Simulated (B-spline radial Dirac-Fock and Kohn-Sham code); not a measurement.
# Cf 3d3/2: cross section and angular parameters

System: neutral californium in the configuration [Rn] 5f10 7s2; threshold 4484.0 eV (tabulated edge). Calculated with an atomic code on a B-spline grid, using Dirac-Hartree-Slater photoionisation with a Latter tail; cross sections with all multipoles, angular parameters from the dipole term and its interference with E2.

Input of the calculation (task.json; shells as n, l, electrons):

```json
{"items": [{
  "Z": 98,
  "q": 0,
  "cfg": [[1, 0, 2], [2, 0, 2], [2, 1, 6], [3, 0, 2], [3, 1, 6], [3, 2, 10], [4, 0, 2], [4, 1, 6], [4, 2, 10], [4, 3, 14], [5, 0, 2], [5, 1, 6], [5, 2, 10], [5, 3, 10], [6, 0, 2], [6, 1, 6], [7, 0, 2]],
  "A": 251,
  "rrms": 5.8435,
  "do": "xps",
  "hv": [53.7, 58.1, 60, 72.3, 80, 100, 112.0, 118.0, 155.0, 200, 235.0, 277.0, 323.0, 400, 443.0, 819.0, 1000, 1130.0, 1720.0, 1770.0, 1860.0, 2110.0, 5414.7, 7330.0, 8047.8, 8640.0, 11800.0, 12800.0, 13000.0],
  "edges": {"K": 134939.0, "L1": 26010.0, "L2": 25108.0, "L3": 19907.0, "M1": 6761.0, "M2": 6345.0, "M3": 5116.0, "M4": 4484.0, "M5": 4247.0, "N1": 1813.0, "N2": 1620.0, "N3": 1292.0, "N4": 991.0, "N5": 930.0, "N6": 538.0, "N7": 520.0, "O1": 416.0, "O2": 341.0, "O3": 245.0, "O4": 137.0, "O5": 122.0}
}]}
```

Launch: `python xray2_run.py task.json out`

For linearly polarised light dσ/dΩ = σ/(4π) [1 + β P₂(cos θ) + (δ + γ cos²θ) sin θ cos φ], with θ from the polarisation vector and φ the angle between the beam and the projection of the electron momentum on the plane normal to the polarisation.

```csv
hν (eV),σ (kb),β,γ,δ
5414.7,89.4,0.735,-0.367,-0.020
7330,?,?,?,?
8047.8,29.0,1.213,0.112,0.104
8640,23.5,1.251,0.249,0.116
11800,9.02,1.339,0.917,0.161
12800,6.97,1.346,1.101,0.171
13000,6.64,1.347,1.136,0.173
```

Question: Give the values at 7330 eV.

Answer: σ = 38.1 kb, β = 1.148, γ = -0.056, δ = 0.084.
